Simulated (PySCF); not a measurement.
Someone meant to run PySCF with PBE/6-31G* on H8Si3, triplet, at the geometry of the source list (a higher spin typed on purpose: for a closed-shell molecule this is an excited state).

Input for PySCF:
```python
from pyscf import gto, scf, dft

mol = gto.M(
    atom='''
Si    1.83350000    0.72000000   -0.04900000
Si    0.18550000   -0.90700000   -0.10830000
Si   -1.96320000   -0.06790000    0.12610000
H     3.20460000    0.21970000   -0.17340000
H     1.64610000    1.69020000   -1.13010000
H     1.77910000    1.47330000    1.20670000
H     0.43970000   -1.92270000    0.92860000
H     0.28420000   -1.68650000   -1.35530000
H    -2.26320000    0.90450000   -0.92860000
H    -2.11210000    0.64330000    1.39840000
H    -3.03420000   -1.06710000    0.08490000
''',
    basis='6-31g*',
    spin=2,
    verbose=4,
)

mf = dft.UKS(mol)
mf.xc = 'pbe,lyp'
mf.kernel()
```

The log (banner, timings and long lists left out):

```
PySCF version 2.14.0

[INPUT] verbose = 4
[INPUT] num. atoms = 11
[INPUT] num. electrons = 50
[INPUT] charge = 0
[INPUT] spin (= nelec alpha-beta = 2S) = 2
[INPUT] symmetry False subgroup None
[INPUT] Mole.unit = angstrom
[INPUT] Symbol           X                Y                Z      unit          X                Y                Z       unit  Magmom
[INPUT]  1 Si     1.833500000000   0.720000000000  -0.049000000000 AA    3.464812849390   1.360602809687  -0.092596580104 Bohr   0.0
[INPUT]  2 Si     0.185500000000  -0.907000000000  -0.108300000000 AA    0.350544196107  -1.713981594981  -0.204657339290 Bohr   0.0
[INPUT]  3 Si    -1.963200000000  -0.067900000000   0.126100000000 AA   -3.709910327746  -0.128312403858   0.238294464308 Bohr   0.0
[INPUT]  4 H      3.204600000000   0.219700000000  -0.173400000000 AA    6.055816338781   0.415172829567  -0.327678510000 Bohr   0.0
[INPUT]  5 H      1.646100000000   1.690200000000  -1.130100000000 AA    3.110678173647   3.194015095740  -2.135579493371 Bohr   0.0
[INPUT]  6 H      1.779100000000   1.473300000000   1.206700000000 AA    3.362011748214   2.784133499322   2.280332514513 Bohr   0.0
[INPUT]  7 H      0.439700000000  -1.922700000000   0.928600000000 AA    0.830912576971  -3.633376419701   1.754799679271 Bohr   0.0
[INPUT]  8 H      0.284200000000  -1.686500000000  -1.355300000000 AA    0.537060164601  -3.187023109079  -2.561145816623 Bohr   0.0
[INPUT]  9 H     -2.263200000000   0.904500000000  -0.928600000000 AA   -4.276828165116   1.709257279669  -1.754799679271 Bohr   0.0
[INPUT] 10 H     -2.112100000000   0.643300000000   1.398400000000 AA   -3.991290547694   1.215660815933   2.642593012592 Bohr   0.0
[INPUT] 11 H     -3.034200000000  -1.067100000000   0.084900000000 AA   -5.733807007155  -2.016526747523   0.160437747976 Bohr   0.0

nuclear repulsion = 194.141277838587
number of shells = 40
number of NR pGTOs = 185
number of NR cGTOs = 70
basis = 6-31g*
ecp = {}

******** <class 'pyscf.dft.uks.UKS'> ********
method = UKS
initial guess = minao
damping factor = 0
level_shift factor = 0
DIIS = <class 'pyscf.scf.diis.CDIIS'>
diis_start_cycle = 1
diis_space = 8
diis_damp = 0
SCF conv_tol = 1e-09
SCF conv_tol_grad = None
SCF max_cycles = 50
direct_scf = True
direct_scf_tol = 1e-13
number electrons alpha = 26  beta = 24
XC library pyscf.dft.libxc version 7.1.2
    S. Lehtola, C. Steigemann, M. J. T. Oliveira, and M. A. L. Marques,  SoftwareX 7, 1–5 (2018)
XC functionals = pbe,lyp
    J. P. Perdew, K. Burke, and M. Ernzerhof,  Phys. Rev. Lett. 77, 3865 (1996)
    J. P. Perdew, K. Burke, and M. Ernzerhof,  Phys. Rev. Lett. 78, 1396 (1997)
    C. Lee, W. Yang, and R. G. Parr,  Phys. Rev. B 37, 785 (1988)
    B. Miehlich, A. Savin, H. Stoll, and H. Preuss,  Chem. Phys. Lett. 157, 200 (1989)
radial grids:
    Treutler-Ahlrichs [JCP 102, 346 (1995); DOI:10.1063/1.469408] (M4) radial grids

becke partition: Becke, JCP 88, 2547 (1988); DOI:10.1063/1.454033
pruning grids: <function nwchem_prune>
grids dens level: 3
symmetrized grids: False
atomic radii adjust function: <function treutler_atomic_radii_adjust>
small_rho_cutoff = 0
Set gradient conv threshold to 3.16228e-05
tot grids = 136008
init E= -872.592917913793

cycle= 1 E= -872.59267083587  delta_E= 0.000247  |g|= 0.143  |ddm|= 3.65

cycle= 2 E= -872.572077761822  delta_E= 0.0206  |g|= 0.192  |ddm|= 0.81

cycle= 3 E= -872.606868418411  delta_E= -0.0348  |g|= 0.0515  |ddm|= 0.693

cycle= 4 E= -872.609555877564  delta_E= -0.00269  |g|= 0.0104  |ddm|= 0.232

cycle= 5 E= -872.609225448043  delta_E= 0.00033  |g|= 0.0191  |ddm|= 0.0987

cycle= 6 E= -872.609677487107  delta_E= -0.000452  |g|= 0.00232  |ddm|= 0.0707

cycle= 7 E= -872.609683474744  delta_E= -5.99e-06  |g|= 0.000417  |ddm|= 0.00985

cycle= 8 E= -872.609683655539  delta_E= -1.81e-07  |g|= 0.000125  |ddm|= 0.00224

cycle= 9 E= -872.609683670413  delta_E= -1.49e-08  |g|= 4.59e-05  |ddm|= 0.000825

cycle= 10 E= -872.609683672576  delta_E= -2.16e-09  |g|= 2.09e-05  |ddm|= 0.000681

cycle= 11 E= -872.609683673076  delta_E= -5e-10  |g|= 3.7e-06  |ddm|= 0.000125

Extra cycle  E= -872.609683673066  delta_E= 1.02e-11  |g|= 4.23e-06  |ddm|= 2.95e-05
converged SCF energy = -872.609683673066  <S^2> = 2.0028667  2S+1 = 3.0019105
```

Problem. Diagnose this run.

Solution. The correlation part of another functional was typed. The run ends without an error, but with the wrong result: -872.60968 Eh against -872.51577 Eh for the correct input (-58.93 kcal/mol). Signs: functional in use pbe,lyp in place of pbe. Mend: 'pbe'.
```diff
 mf = dft.UKS(mol)
-mf.xc = 'pbe,lyp'
+mf.xc = 'pbe'
 mf.kernel()
```
